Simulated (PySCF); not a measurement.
Start geometry of `COC1=C(Cl)[C@@H]1I` from GFN2-xTB (Å):
```
atom  x, y, z in Å
C1     1.8768    0.5993   -0.1866
O2     1.0852   -0.5548    0.0474
C3    -0.2301   -0.3988   -0.0484
C4    -1.2581    0.3092   -0.2962
Cl5   -2.0643    1.7365   -0.7333
C6    -1.5076   -1.0805    0.1726
I7    -2.1890   -1.4975    2.2037
H8     2.9143    0.3356   -0.0993
H9     1.6663    1.0147   -1.1766
H10    1.6145    1.3942    0.5543
H11   -1.8700   -1.8838   -0.4533
```

Question: What comes out of this run: PBE0-D3(BJ)/def2-SVP geometry optimisation, gas phase, def2 core potentials past Kr (PySCF 2.14.0)?

Answer: 
```
atom  x, y, z in Å
C1     1.8224    0.0343   -0.7275
O2     0.9007   -0.8192   -0.0595
C3    -0.3011   -0.3363    0.0738
C4    -1.2293    0.5776   -0.0968
Cl5   -1.7485    2.0795   -0.6440
C6    -1.5800   -0.5794    0.7321
I7    -1.7297   -0.3791    2.9365
H8     2.7779   -0.5010   -0.7614
H9     1.4790    0.2488   -1.7515
H10    1.9423    0.9782   -0.1736
H11   -2.2959   -1.3647    0.4548
```

The energy falls by 11.7 kJ/mol over 10 energy and gradient evaluations, the largest force component goes from 0.0664 to 1.6e-04 Eh/bohr, and the atoms move by 0.036 Å rms after alignment. The bond that changes most is C3=C4 (vinylic carbon bearing oxygen to vinylic C–Cl carbon), which lengthens by 0.041 Å. Bonds longer at the end by more than 0.005 Å: 5 of 11; shorter: 5. Among the angles that change most is H9–C1–H10, from 106.5° to 109.6°. Rotational constants go from 1678, 629.7, 482.1 to 1670, 636.0, 487.0 MHz. The orientation of the end geometry is arbitrary; only internal coordinates are fixed.

The run used 134 basis functions and 72 SCF cycles in all.

Not checked by PBE0-D3(BJ)/def2-SVP frequencies. One conformer, not necessarily the lowest.

Run time: the PBE0-D3(BJ)/def2-SVP geometry optimisation behind this (11 atoms in its input) needed 4.3 min (wall time) on one thread of Intel Xeon at 2.5 GHz, with a peak memory of 0.53 GiB. The host was shared, so the time is rough.
